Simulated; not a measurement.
# Nudged elastic band run: F2H7NSn

The input (input.yaml):

```yaml
crystal:
  periodic: [false, false, false]
  atoms:
    - { symbol: Sn, position_ang: [-1.30703, 0.224479, -0.328144] }
    - { symbol: "N", position_ang: [0.724583, -0.153179, -0.839525] }
    - { symbol: H, position_ang: [-2.073983, -0.285508, -1.791345] }
    - { symbol: H, position_ang: [-1.537954, 1.896424, -0.131682] }
    - { symbol: H, position_ang: [-1.766712, -0.81779, 0.929117] }
    - { symbol: H, position_ang: [0.858379, 0.05384, 1.680001] }
    - { symbol: F, position_ang: [0.312433, 0.874408, 1.688354] }
    - { symbol: H, position_ang: [1.229856, -0.782235, 0.207727] }
    - { symbol: F, position_ang: [1.500394, -1.105328, 1.223821] }
    - { symbol: H, position_ang: [1.237511, 0.726638, -0.904011] }
    - { symbol: H, position_ang: [0.822622, -0.631847, -1.734412] }
basis:
  gaussian: { orbitals: def2-SVP }
hamiltonian:
  xc: pbe0
  dispersion: d4
neb:
  order_check: false
  images: 5
  f_tol: 0.03
  max_iterations: 60
  final_atoms:
    - { symbol: Sn, position_ang: [-1.37573195, 0.46592459, -0.08628706] }
    - { symbol: "N", position_ang: [0.78312045, -0.55451055, -0.86303923] }
    - { symbol: H, position_ang: [-1.39003677, 1.07287047, -1.68995461] }
    - { symbol: H, position_ang: [-2.52017808, 1.39173101, 0.82334137] }
    - { symbol: H, position_ang: [-1.76018749, -1.18662425, 0.1539027] }
    - { symbol: H, position_ang: [1.11560391, 0.23424256, 1.6391358] }
    - { symbol: F, position_ang: [0.12884133, 1.19020019, 1.05882888] }
    - { symbol: H, position_ang: [1.29512244, -0.81303565, -0.00963767] }
    - { symbol: F, position_ang: [1.67776481, -0.52827748, 1.7925113] }
    - { symbol: H, position_ang: [1.36775525, 0.1089618, -1.37064878] }
    - { symbol: H, position_ang: [0.6780251, -1.38158069, -1.44825171] }
  initial_path:
    images:
      - { positions_ang: [[-1.30703, 0.224479, -0.328144], [0.724583, -0.153179, -0.839525], [-2.073983, -0.285508, -1.791345], [-1.537954, 1.896424, -0.131682], [-1.766712, -0.81779, 0.929117], [0.858379, 0.05384, 1.680001], [0.312433, 0.874408, 1.688354], [1.229856, -0.782235, 0.207727], [1.500394, -1.105328, 1.223821], [1.237511, 0.726638, -0.904011], [0.822622, -0.631847, -1.734412]] }
      - { positions_ang: [[-1.35564409, 0.2638233, -0.29134429], [0.75296734, -0.20106679, -0.86292852], [-2.07383315, -0.12877075, -1.80792404], [-1.52636861, 1.92144572, -0.0252197], [-1.8653268, -0.85481152, 0.84998606], [0.88205399, 0.03231789, 1.70423021], [0.14901311, 0.72923786, 1.70270169], [1.33312701, -0.68292687, 0.20267859], [1.64484105, -0.90721078, 1.25966362], [1.24138738, 0.62866354, -1.08671047], [0.81788176, -0.8007996, -1.64523215]] }
      - { positions_ang: [[-1.40425817, 0.3031676, -0.25454458], [0.78135168, -0.24895457, -0.88633204], [-2.07368331, 0.02796651, -1.82450309], [-1.51478321, 1.94646744, 0.0812426], [-1.96394159, -0.89183304, 0.77085512], [0.90572897, 0.01079579, 1.72845941], [-0.01440679, 0.58406772, 1.71704938], [1.43639803, -0.58361875, 0.19763018], [1.7892881, -0.70909357, 1.29550624], [1.24526376, 0.53068908, -1.26940994], [0.81314153, -0.9697522, -1.55605229]] }
      - { positions_ang: [[-1.45287226, 0.34251191, -0.21774488], [0.80973603, -0.29684236, -0.90973556], [-2.07353346, 0.18470376, -1.84108213], [-1.50319782, 1.97148916, 0.1877049], [-2.06255639, -0.92885456, 0.69172419], [0.92940396, -0.01072632, 1.75268862], [-0.17782668, 0.43889758, 1.73139707], [1.53966904, -0.48431062, 0.19258177], [1.93373515, -0.51097635, 1.33134886], [1.24914014, 0.43271461, -1.45210941], [0.80840129, -1.1387048, -1.46687244]] }
      - { positions_ang: [[-1.42715882, 0.38364947, -0.17392561], [0.80086417, -0.38273175, -0.89417011], [-1.84570123, 0.48075933, -1.79070629], [-1.84219124, 1.77823644, 0.39958373], [-1.96176676, -1.01477779, 0.51245036], [0.99147061, 0.07092997, 1.71483768], [-0.07560401, 0.68933178, 1.50720767], [1.45815351, -0.59388563, 0.12517529], [1.8484117, -0.51674339, 1.48506968], [1.28867851, 0.32479701, -1.42495586], [0.76494256, -1.21966343, -1.46066553]] }
      - { positions_ang: [[-1.40144538, 0.42478703, -0.13010633], [0.79199231, -0.46862115, -0.87860467], [-1.617869, 0.7768149, -1.74033045], [-2.18118466, 1.58498372, 0.61146255], [-1.86097712, -1.10070102, 0.33317653], [1.05353726, 0.15258627, 1.67698674], [0.02661866, 0.93976599, 1.28301828], [1.37663797, -0.70346064, 0.05776881], [1.76308826, -0.52251044, 1.63879049], [1.32821688, 0.21687941, -1.39780232], [0.72148383, -1.30062206, -1.45445862]] }
      - { positions_ang: [[-1.37573195, 0.46592459, -0.08628706], [0.78312045, -0.55451055, -0.86303923], [-1.39003677, 1.07287047, -1.68995461], [-2.52017808, 1.39173101, 0.82334137], [-1.76018749, -1.18662425, 0.1539027], [1.11560391, 0.23424256, 1.6391358], [0.12884133, 1.19020019, 1.05882888], [1.29512244, -0.81303565, -0.00963767], [1.67776481, -0.52827748, 1.7925113], [1.36775525, 0.1089618, -1.37064878], [0.6780251, -1.38158069, -1.44825171]] }
```

Launched with:

```bash
$ dft run input.yaml --threads 2 --pin off --max-ram 3072MiB --backend cpu --events-out ev --progress --plain --runs-dir out
```

Output, in part (warnings, iteration lines, the closing report on the highest movable image, with atoms numbered from 0):

```
NEB end point (image 0): max|allowed force component| = 1.086e-2 eV/Å (the criterion of neb.relax_end_points is 1.000e-2)
NEB end point (image 6): max|allowed force component| = 2.691e-2 eV/Å (the criterion of neb.relax_end_points is 1.000e-2)
NEB iter   1: max|band force component| = 3.137e0 eV/Å  barrier→ = 0.6519 eV  barrier← = 1.0416 eV  Δτ_max = 0.2000 Å  (180 SCF iters)
NEB iter   2: max|band force component| = 1.553e0 eV/Å  barrier→ = 0.2117 eV  barrier← = 0.6014 eV  Δτ_max = 0.1965 Å  (140 SCF iters)
NEB iter   3: max|band force component| = 9.299e-1 eV/Å  barrier→ = 0.1383 eV  barrier← = 0.5279 eV  Δτ_max = 0.1953 Å  (142 SCF iters)
NEB iter   4: max|band force component| = 7.439e-1 eV/Å  barrier→ = 0.0852 eV  barrier← = 0.4748 eV  Δτ_max = 0.1106 Å  (143 SCF iters)
NEB iter   5: max|band force component| = 5.932e-1 eV/Å  barrier→ = 0.0394 eV  barrier← = 0.4291 eV  Δτ_max = 0.1029 Å  (143 SCF iters)
NEB iter   6: max|band force component| = 5.859e-1 eV/Å  barrier→ = 0.0240 eV  barrier← = 0.4136 eV  Δτ_max = 0.1987 Å  (139 SCF iters)
NEB iter   7: max|band force component| = 2.491e0 eV/Å  barrier→ = 0.0273 eV  barrier← = 0.4169 eV  Δτ_max = 0.0999 Å  (149 SCF iters)
NEB iter   8: max|band force component| = 1.122e0 eV/Å  barrier→ = 0.0133 eV  barrier← = 0.4029 eV  Δτ_max = 0.1959 Å  (145 SCF iters)
NEB iter   9: max|band force component| = 1.624e0 eV/Å  barrier→ = 0.0025 eV  barrier← = 0.3921 eV  Δτ_max = 0.1014 Å  (148 SCF iters)
NEB iter  10: max|band force component| = 6.742e-1 eV/Å  barrier→ = 0.0000 eV  barrier← = 0.3896 eV  Δτ_max = 0.1970 Å  (145 SCF iters)
NEB iter  11: max|band force component| = 1.834e0 eV/Å  barrier→ = 0.0000 eV  barrier← = 0.3896 eV  Δτ_max = 0.1002 Å  (150 SCF iters)
NEB iter  12: max|band force component| = 3.899e-1 eV/Å  barrier→ = -0.2039 eV  barrier← = 0.1858 eV  CI = image 1  Δτ_max = 0.2000 Å  (148 SCF iters)
NEB iter  13: max|band force component| = 8.243e-1 eV/Å  barrier→ = -0.0475 eV  barrier← = 0.3421 eV  CI = image 1  Δτ_max = 0.1005 Å  (142 SCF iters)
NEB iter  14: max|band force component| = 8.383e-1 eV/Å  barrier→ = 0.0151 eV  barrier← = 0.4047 eV  CI = image 1  Δτ_max = 0.0854 Å  (145 SCF iters)
NEB iter  15: max|band force component| = 4.568e-1 eV/Å  barrier→ = 0.0069 eV  barrier← = 0.3966 eV  CI = image 1  Δτ_max = 0.1003 Å  (140 SCF iters)
NEB iter  16: max|band force component| = 2.925e-1 eV/Å  barrier→ = -0.0001 eV  barrier← = 0.3895 eV  CI = image 1  Δτ_max = 0.1006 Å  (148 SCF iters)
NEB iter  17: max|band force component| = 2.124e-1 eV/Å  barrier→ = -0.0019 eV  barrier← = 0.3877 eV  CI = image 1  Δτ_max = 0.1005 Å  (139 SCF iters)
NEB iter  18: max|band force component| = 1.855e-1 eV/Å  barrier→ = -0.0032 eV  barrier← = 0.3864 eV  CI = image 1  Δτ_max = 0.0611 Å  (146 SCF iters)
NEB iter  19: max|band force component| = 4.847e-1 eV/Å  barrier→ = 0.0102 eV  barrier← = 0.3998 eV  CI = image 1  Δτ_max = 0.0309 Å  (145 SCF iters)
NEB iter  20: max|band force component| = 1.159e-1 eV/Å  barrier→ = 0.0021 eV  barrier← = 0.3917 eV  CI = image 1  Δτ_max = 0.0618 Å  (143 SCF iters)
NEB iter  21: max|band force component| = 2.686e-1 eV/Å  barrier→ = 0.0010 eV  barrier← = 0.3906 eV  CI = image 1  Δτ_max = 0.0308 Å  (142 SCF iters)
NEB iter  22: max|band force component| = 8.438e-2 eV/Å  barrier→ = 0.0012 eV  barrier← = 0.3908 eV  CI = image 1  Δτ_max = 0.0618 Å  (150 SCF iters)
NEB iter  23: max|band force component| = 1.078e-1 eV/Å  barrier→ = 0.0005 eV  barrier← = 0.3902 eV  CI = image 1  Δτ_max = 0.0307 Å  (141 SCF iters)
NEB iter  24: max|band force component| = 8.786e-2 eV/Å  barrier→ = 0.0005 eV  barrier← = 0.3901 eV  CI = image 1  Δτ_max = 0.0308 Å  (132 SCF iters)
NEB iter  25: max|band force component| = 6.879e-2 eV/Å  barrier→ = 0.0005 eV  barrier← = 0.3901 eV  CI = image 1  Δτ_max = 0.0308 Å  (137 SCF iters)
NEB iter  26: max|band force component| = 3.122e-2 eV/Å  barrier→ = 0.0005 eV  barrier← = 0.3901 eV  CI = image 1  Δτ_max = 0.0617 Å  (125 SCF iters)
NEB iter  27: max|band force component| = 5.712e-2 eV/Å  barrier→ = 0.0005 eV  barrier← = 0.3901 eV  CI = image 1  Δτ_max = 0.0308 Å  (138 SCF iters)
NEB iter  28: max|band force component| = 5.325e-2 eV/Å  barrier→ = 0.0005 eV  barrier← = 0.3901 eV  CI = image 1  Δτ_max = 0.0308 Å  (125 SCF iters)
NEB iter  29: max|band force component| = 7.103e-2 eV/Å  barrier→ = 0.0005 eV  barrier← = 0.3901 eV  CI = image 1  Δτ_max = 0.0154 Å  (140 SCF iters)
NEB iter  30: max|band force component| = 6.490e-2 eV/Å  barrier→ = 0.0005 eV  barrier← = 0.3901 eV  CI = image 1  Δτ_max = 0.0154 Å  (110 SCF iters)
NEB iter  31: max|band force component| = 4.062e-2 eV/Å  barrier→ = 0.0005 eV  barrier← = 0.3901 eV  CI = image 1  Δτ_max = 0.0154 Å  (110 SCF iters)
NEB iter  32: max|band force component| = 4.229e-2 eV/Å  barrier→ = 0.0005 eV  barrier← = 0.3901 eV  CI = image 1  Δτ_max = 0.0077 Å  (113 SCF iters)
NEB iter  33: max|band force component| = 3.587e-2 eV/Å  barrier→ = 0.0005 eV  barrier← = 0.3901 eV  CI = image 1  Δτ_max = 0.0154 Å  (109 SCF iters)
NEB iter  34: max|band force component| = 3.470e-2 eV/Å  barrier→ = 0.0005 eV  barrier← = 0.3901 eV  CI = image 1  Δτ_max = 0.0308 Å  (107 SCF iters)
NEB iter  35: max|band force component| = 3.407e-2 eV/Å  barrier→ = 0.0005 eV  barrier← = 0.3901 eV  CI = image 1  Δτ_max = 0.0308 Å  (130 SCF iters)
NEB iter  36: max|band force component| = 3.640e-2 eV/Å  barrier→ = 0.0005 eV  barrier← = 0.3901 eV  CI = image 1  Δτ_max = 0.0154 Å  (131 SCF iters)
NEB iter  37: max|band force component| = 4.508e-2 eV/Å  barrier→ = 0.0005 eV  barrier← = 0.3901 eV  CI = image 1  Δτ_max = 0.0077 Å  (110 SCF iters)
NEB iter  38: max|band force component| = 2.799e-2 eV/Å  barrier→ = 0.0005 eV  barrier← = 0.3901 eV  CI = image 1  Δτ_max = 0.0000 Å  (240 SCF iters)
Total energy: -12857.27855674 eV, -472.4962719837 hartree
Atom 0 at    -1.300331     0.230207    -0.308643 Å, force    -0.000063     0.000041     0.000102 eV/Å
Atom 1 at     0.732755    -0.160565    -0.835142 Å, force     0.000355     0.000069    -0.000413 eV/Å
Atom 2 at    -2.053634    -0.286307    -1.779148 Å, force    -0.000004     0.000029    -0.000036 eV/Å
Atom 3 at    -1.533401     1.903847    -0.133606 Å, force     0.000003     0.000006    -0.000012 eV/Å
Atom 4 at    -1.773135    -0.816046     0.939879 Å, force    -0.000023    -0.000015    -0.000032 eV/Å
Atom 5 at     0.850469     0.045967     1.665078 Å, force     0.000391    -0.000723    -0.000221 eV/Å
Atom 6 at     0.289884     0.870106     1.665735 Å, force    -0.000415     0.000589     0.000094 eV/Å
Atom 7 at     1.222999    -0.759023     0.187426 Å, force    -0.000313     0.000603    -0.000737 eV/Å
Atom 8 at     1.492548    -1.083245     1.238404 Å, force     0.000301    -0.000295     0.000780 eV/Å
Atom 9 at     1.248672     0.715722    -0.921102 Å, force    -0.000070     0.000047     0.000270 eV/Å
Atom 10 at     0.823273    -0.660761    -1.718980 Å, force    -0.000161    -0.000350     0.000205 eV/Å
Dipole moment:    -0.177725     0.117758    -0.790322 e Å
```

The forces met the threshold. The top lies less than 8 meV above the higher end, about what the thresholds resolve: that end is a shoulder or a very shallow well. A vibrational analysis at the climbing image gives one clearly imaginary mode, 117i cm⁻¹: a first-order saddle point. The orbitals stay closed-shell, which can raise the energy where a bond breaks towards radicals; this wasn't checked here.

Final band (atoms are numbered from 1 in the order of the input):

```tsv
image	path coordinate (Å)	energy (eV)	H6–F7 (Å)	Sn1–F7 (Å)	H6–F9 (Å)
0	0.00	0.000	0.99	2.67	1.40
1	0.07	0.000	1.00	2.61	1.37
2	0.88	-0.257	1.38	2.13	0.99
3	1.68	-0.244	1.39	2.10	0.98
4	2.49	-0.267	1.43	2.08	0.97
5	3.30	-0.345	1.48	2.04	0.96
6	4.11	-0.390	1.49	2.02	0.96
```

The run took 7.1 min on 2 threads of Intel(R) Xeon(R) Platinum 8488C (Sapphire Rapids), on a shared host, peak memory 0.25 GiB.
